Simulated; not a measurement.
Reactions of CH₅BO₂S, SMILES `OBSCO`.

Gas-phase electronic energies from the program, PBE0-D4/def2-TZVP geometries. CBS: MP2 limit from def2 TZ/QZ plus the TZ coupled-cluster correction, frozen cores. Functionals use def2-TZVPP. Elements past krypton have def2 core potentials. For Br, Ge, Sn outer-core shells are correlated without core-valence functions, which leaves a few kJ/mol of doubt a bond. Scalar relativity is left out up to krypton. Each species was taken in one conformer, which may not be the lowest. Close contacts that the SMILES don't draw, and that count in the energies: S···Al 2.57 Å in `C=[C]([AlH2])[SiH2]S`.

```tsv
reaction	PBE-D4 (eV)	B2PLYP (eV)	CCSD/CBS(def2) (eV)	CCSD(T)/CBS(def2) (eV)
`OBSCO` + `[F][SnH3]` → `O[BH][SnH2][F]` + `OCS`	0.79	0.82	0.78	0.78
`OBSCO` + `C#CC(=O)[SiH3]` → `O=C([SiH3])BO` + `C#CSCO`	0.98	0.99	0.98	0.98
`OBSCO` + `C=[C]([AlH2])[SiH2]S` → `C=[C]([AlH2])BO` + `OCS[SiH2]S`	0.33	0.22	0.21	0.24
`OBSCO` + `[CH3][AlH][Cl]` → `[CH3][Al]([Cl])[BH]O` + `OCS`	1.26	1.28	1.23	1.25
`OBSCO` + `[CH3][AlH][Br]` → `BSCO` + `[CH3][Al]([OH])[Br]`	-0.24	-0.31	-0.31	-0.32
`OBSCO` + `C[SiH2]N` → `C[SiH2]NCO` + `OBS`	0.05	0.03	0.03	0.04
`OBSCO` + `C[S][Ge][NH2]` → `CB(O)SCO` + `[NH2][Ge][SH]`	-0.61	-0.61	-0.63	-0.63
`OBSCO` + `B[SiH2]C=N` → `B[SiH2]BO` + `N=CSCO`	0.71	0.89	0.94	0.90
`OBSCO` + `C[CH2][GeH3]` → `CCBO` + `OC[S][GeH3]`	0.20	0.20	0.19	0.21
`OBSCO` + `N[SiH2]F` → `OCN[SiH2]F` + `OBS`	0.07	0.04	0.04	0.06
```

Largest T1 diagnostic: 0.016, for `O=C([SiH3])BO`.

Wall times of runs on species here (5 to 14 atoms): PBE-D4/def2-TZVPP single point (29 runs), 0.85 to 7.5 s each on 2 to 4 threads, plus one NVIDIA H100 GPU for one of the runs; PBE0-D4/def2-TZVP vibrational analysis (21 runs), 20 s to 4.8 min each on 2 to 4 threads. They ran on various AMD EPYC, Arm Neoverse and Intel Xeon processors (where recorded). Some hosts and some GPUs were shared, and the program was a development build.
